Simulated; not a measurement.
Reaction (ligand exchange at the Si–S bond): `CS[SiH](N)F` + `N[SiH](N)Cl` → `N[Si@H](F)N[Si@@H](N)Cl` + CH₃SH

Computed with an electronic-structure code on PBE0-D4/def2-TZVP structures; ΔE is electronic, products minus reactants. CBS: MP2 limit from def2 TZ/QZ plus the TZ coupled-cluster correction, frozen cores. This one scheme is used for every species. Functionals use def2-TZVPP. One conformer a species, not always the lowest.

| level | ΔE (eV) |
| --- | --- |
| ωB97X-V | -0.11 |
| MP2/CBS(def2) | -0.08 |

**Question.** What does CCSD(T)/CBS give? (An estimate is asked.)

**Answer.** The calculation gave: -0.12 eV. The listed levels differ from it by 0.01, 0.04 eV.

Largest T1 diagnostic among the species: 0.011.

The D4 term adds −0.03 eV with B3LYP and −0.02 eV with PBE0; it sums over pairs of atoms, weighted by their polarisabilities, and B3LYP, whose exchange is more repulsive, gets the larger term. In def2-TZVPP, CCSD(T) changes the Hartree–Fock value by +0.05 eV (the triples alone add +0.02 eV) and MP2 changes it by +0.09 eV. From PBE to PBE0 (25 % exact exchange), in def2-TZVPP and without D4, ΔE moves by −0.05 eV.

B3LYP here is the variant with VWN-RPA as its local correlation; programs differ in this.

CCSD(T)/CBS has its own doubt, a few kJ/mol and more with outer-core shells, so smaller differences from it don't rank the levels.

Wall times of runs on species here (6 to 14 atoms): PBE0-D4/def2-TZVPP single point (4 runs), 0.35 to 8.1 s each on 2 to 4 threads, plus one NVIDIA H100 GPU for one of the runs; PBE0-D4/def2-TZVP vibrational analysis (2 runs), 7.5 s to 2.4 min each on 2 to 4 threads. They ran on various AMD EPYC, Arm Neoverse and Intel Xeon processors (where recorded). Some hosts and some GPUs were shared with other jobs. The program was a development build.
